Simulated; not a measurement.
Au I, 79 electrons, occupied as [Xe] 4f14 5d10 6s1.

Calculated with a radial shooting solver on a logarithmic mesh with Libxc functionals: Dirac Kohn-Sham, PBE, spin-unpolarised, spherical densities, finite nucleus; Fermi nuclear charge, rms radius 5.4371 fm.

Energy parts (Ry):
total: -38087.5917
kinetic: 43725.9190
electron-nucleus: -95909.8822
Hartree: 14827.2369
exchange-correlation: -730.8654

Orbitals (lengths in bohr, moments of r in powers of bohr; <r^-3> diverges for s and p1/2; r(90%) holds 90 % of the orbital's charge):
| orbital | occ. | eigenvalue (Ry) | <r^-3> | r(90%) | small-component weight |
|---|---|---|---|---|---|
| 1s1/2 | 2 | -5924.695 | - | 0.0308 | 9.00e-02 |
| 2s1/2 | 2 | -1044.576 | - | 0.110 | 2.06e-02 |
| 2p1/2 | 2 | -1001.994 | - | 0.0967 | 2.07e-02 |
| 2p3/2 | 4 | -867.0897 | 20510 | 0.108 | 1.84e-02 |
| 3s1/2 | 2 | -246.5226 | - | 0.270 | 6.88e-03 |
| 3p1/2 | 2 | -227.3039 | - | 0.261 | 6.83e-03 |
| 3p3/2 | 4 | -197.5351 | 4768 | 0.283 | 6.17e-03 |
| 3d3/2 | 4 | -165.5132 | 832.6 | 0.256 | 6.05e-03 |
| 3d5/2 | 6 | -159.1146 | 690.6 | 0.263 | 5.87e-03 |
| 4s1/2 | 2 | -53.50144 | - | 0.584 | 2.33e-03 |
| 4p1/2 | 2 | -45.29041 | - | 0.595 | 2.24e-03 |
| 4p3/2 | 4 | -38.15210 | 1147 | 0.643 | 1.98e-03 |
| 4d3/2 | 4 | -24.69110 | 179.5 | 0.675 | 1.78e-03 |
| 4d5/2 | 6 | -23.36155 | 145.5 | 0.691 | 1.71e-03 |
| 5s1/2 | 2 | -7.94015 | - | 1.33 | 5.85e-04 |
| 4f5/2 | 6 | -6.10271 | 30.27 | 0.796 | 1.34e-03 |
| 4f7/2 | 8 | -5.82259 | 28.75 | 0.807 | 1.31e-03 |
| 5p1/2 | 2 | -5.27862 | - | 1.46 | 5.00e-04 |
| 5p3/2 | 4 | -4.06823 | 190.2 | 1.61 | 4.20e-04 |
| 5d3/2 | 4 | -0.57619 | 15.84 | 2.48 | 2.18e-04 |
| 5d5/2 | 6 | -0.46405 | 12.10 | 2.64 | 1.99e-04 |
| 6s1/2 | 1 | -0.42443 | - | 4.35 | 5.89e-05 |
| 6p1/2 | 0 | -0.08494 | - | 7.14 | 2.23e-05 |

The highest occupied level is 6s1/2 at -5.775 eV. The density falls to 0.001 e/bohr^3 at r = 4.28 bohr. Summed over all electrons, <r^2> = 60.25 bohr^2, which gives a Langevin (diamagnetic) susceptibility term of -47.7 x 10^-6 cm^3/mol. The electron density at the nucleus is 2.143e+06 e/bohr^3.

Run time: the calculation behind this took 0.26 s of wall time on one thread of Arm Neoverse N1. The host was shared, so the time is rough.
